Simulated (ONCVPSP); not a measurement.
# Lr: ONCV pseudisation with LDA (Perdew-Zunger), fully relativistic reference atom.

ONCVPSP 4.0.1 input, shortened (lines: element, Z, core and valence counts, functional; n l f; lmax; l rc ep ncon nbas qcut; lloc lpopt rc5 dvloc0; l nproj debl; icmod fcfact rcfact), LDA (Perdew-Zunger), fully relativistic:

```
  Lr 103.00   13    5        3      upf
    1    0    2.00
    2    0    2.00
    2    1    6.00
    3    0    2.00
    3    1    6.00
    3    2   10.00
    4    0    2.00
    4    1    6.00
    4    2   10.00
    4    3   14.00
    5    0    2.00
    5    1    6.00
    5    2   10.00
    5    3   14.00
    6    0    2.00
    6    1    6.00
    7    0    1.50
    7    1    1.50
    3
    0    2.00    0.00    3    6    6.30
    1    2.00    0.00    4    7    6.30
    2    1.65    0.44    3    6    6.90
    3    1.20    0.00    4    9   17.30
    3    5    1.20    0.00
    0    3    1.50
    1    3    2.60
    2    1    3.50
    3    0    4.00
    3    3.25    1.30
```

Open shells are filled in proportion to 2j + 1.

In the d channel the program set the typed energies aside and used 0.050 Ha (j = l + 1/2; the other j can differ).

All-electron outer shells of the reference configuration (LDA (Perdew-Zunger), scalar-relativistic, ld1.x):

| shell | level (eV) | outermost node (bohr) | outermost maximum (bohr) |
| --- | --- | --- | --- |
| 5d | -161.54 | 0.36 | 0.64 |
| 6s | -74.96 | 0.62 | 1.07 |
| 6p | -33.56 | 0.72 | 1.32 |
| 5f | -15.43 | 0.35 | 0.76 |
| 7s | -7.38 | 1.40 | 2.76 |
| 7p | -2.33 | 1.83 | 4.17 |

(1) Estimate the cutoffs (Ha) at which the residual kinetic energy of the hardest occupied pseudo-wave falls to 1 and 0.1 mHa per electron.

(2) Does the potential have ghost states?

(3) Which valence shell sets the plane-wave cutoff?

(4) Tests: 5f14 6s2 6p6 7s2 7p1; 5f14 6s2 6p6 7s2 7p0; 5f14 6s2 6p6 7s1 7p0; 5f14 6s2 6p5 7s2 7p1. Which has the largest error in its energy relative to the reference configuration, and how large is it?

Answers

(1) 97 Ha and 111 Ha.

(2) Ghosts flagged at negative energy: s at -347.1 eV, p3/2 at -87.4 eV, d5/2 at -90.9 eV, d3/2 at -76.4 eV; GHOST(+) flagged for p1/2 at 33.6 eV. A true bound ghost makes a file unfit for plane-wave use.

(3) 5f: 97 Ha for 1 mHa per electron, against 13 Ha for 6s.

(4) 5f14 6s2 6p5 7s2 7p1, with -20 meV (all-electron minus pseudo) on +37.78 eV.

The ONCVPSP run behind this took 10 s (wall time) on one thread (processor not recorded).
